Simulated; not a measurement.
Reactions of `B[SiH2][SiH](C)F`.

Program: an electronic-structure code. Geometries: PBE0-D4/def2-TZVP. ΔE: electronic, gas phase. CCSD(T)/CBS is the MP2 limit (def2-TZVPP, def2-QZVPP) plus CCSD(T) − MP2 in def2-TZVPP, frozen cores. This one scheme is used for every species, atoms too. DFT in def2-TZVPP. No spin–orbit coupling; open shells (•) take unrestricted orbitals. Spin–orbit coupling would lower the free atoms: a little for B, C, F, Si. Elements past krypton have def2 core potentials. Bonds to In, Se are less sure, by a few kJ/mol each and by 10 to 20 or more in all where they break to atoms, as the def2 sets lack core-valence functions. Scalar relativity is left out up to krypton. Each species was taken in one conformer, which may not be the lowest.

```csv
reaction,PBE-D4 (kJ/mol),ωB97M-V (kJ/mol),PBE0-D4 (kJ/mol),HF/CBS(def2) (kJ/mol)
`B[SiH2][SiH](C)F` → `B[SiH2]F` + `C[SiH]`,265,241,270,216
`B[SiH2][SiH](C)F` + NH₃ → `B[SiH2]N` + `C[SiH2]F`,-14,-41,-22,-66
`B[SiH2][SiH](C)F` → `C[SiH](F)B[SiH3]`,20,14,19,10
`B[SiH2][SiH](C)F` → `FC([SiH3])B[SiH3]`,208,216,219,250
`B[SiH2][SiH](C)F` → `B[SiH2]C` + `F[SiH]`,230,206,237,192
`B[SiH2][SiH](C)F` → B• + C• + F• + 8 H• + 2 Si•,4463,4455,4431,3447
`B[SiH2][SiH](C)F` + `O[SiH3]` → `B[SiH2][SiH2]O` + `C[SiH2]F`,-1,0,-1,-2
`B[SiH2][SiH](C)F` + `[SeH][InH2]` → `C[SiH](F)[SeH]` + `B[SiH2][InH2]`,-13,-6,-5,58
`B[SiH2][SiH](C)F` + H₂S → `C[SiH](F)[SiH2]S` + BH₃,-48,-62,-55,-72
`B[SiH2][SiH](C)F` → `BC([SiH3])[SiH2]F`,-33,-62,-41,-57
```

Task: Give the CCSD(T)/CBS values in the same order. (Best estimate.)

Result: Computed: 248, -37, 15, 231, 217, 4448, -1, -4, -61, -56 kJ/mol.

Largest T1 diagnostic: 0.015, for `F[SiH]`.

Wall-clock times of runs on species here (3 to 13 atoms): PBE-D4/def2-TZVPP single point (19 runs), 0.2 to 4.1 s each; PBE0-D4/def2-TZVP vibrational analysis (17 runs), 2.9 s to 3.8 min each. They ran on 2 to 4 threads of various AMD EPYC, Arm Neoverse and Intel Xeon processors (where recorded). Some hosts were shared, so the times are rough. The program was a development build.
